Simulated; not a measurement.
C4H9Al can be A, `CC/C=[CH]/[AlH2]`, or B, `C[CH]1[CH2][Al]1[CH3]`.

Calculated with an electronic-structure code (gas phase, PBE0-D4/def2-TZVP geometries, no zero-point term in ΔE). CCSD(T)/CBS is the MP2 limit (def2-TZVPP, def2-QZVPP) plus CCSD(T) − MP2 in def2-TZVPP, frozen cores. DFT in def2-TZVPP. B3LYP here is the variant with VWN-RPA as its local correlation; programs differ in this. One conformer a species, not always the lowest.

(1) Which isomer does CCSD(T)/CBS put lower? Give the gap. (Best estimate.)

(2) Give E(B) − E(A) in kJ/mol with r2SCAN-D4, ωB97M-V, PBE-D4, CCSD/def2-TZVPP, MP2/def2-TZVPP, B3LYP, CCSD(T)/def2-TZVPP. (An estimate is asked.)

Largest T1 diagnostic: 0.010.

Results:

(1) The calculation gave: A, by 51.7 kJ/mol.

(2) Computed: r2SCAN-D4 38.1, ωB97M-V 45.7, PBE-D4 33.6, CCSD/def2-TZVPP 57.7, MP2/def2-TZVPP 43.8, B3LYP 57.1, CCSD(T)/def2-TZVPP 54.6. None reverses the order clearly.

From PBE to PBE0 (25 % exact exchange), in def2-TZVPP and without D4, E(B) − E(A) moves by +3.3 kJ/mol. In def2-TZVPP, CCSD(T) changes the Hartree–Fock value by −43.6 kJ/mol (the triples alone add −3.2 kJ/mol) and MP2 changes it by −54.3 kJ/mol.

Wall-clock times of runs on species here (14 atoms): PBE-D4/def2-TZVPP single point (2 runs), 3.1 to 3.2 s each; CCSD(T)/def2-TZVPP single point (2 runs), 3.7 to 3.8 min each. They ran on 4 threads of Arm Neoverse V1. The hosts were shared, so the times are rough. The program was a development build.
